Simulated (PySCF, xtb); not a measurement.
Al(H)2(Cl)(SH2) (AlClH4S), SMILES S.[AlH2][Cl] (of its parts, which are bonded in the computed structure), neutral, multiplicity 1.

GFN2-xTB (xtb) at its own geometry gives an orbital gap of 4.26 eV and a dipole moment of 2.61 D.

Coordinates come from a B3LYP-D3(BJ)/def2-TZVP optimisation.

What does B3LYP/def2-TZVPD run with PySCF give? (The exact figures need the calculation; the answer reports its results.)

gap 6.67 eV (levels -7.77 and -1.11 eV), dipole 3.79 D.
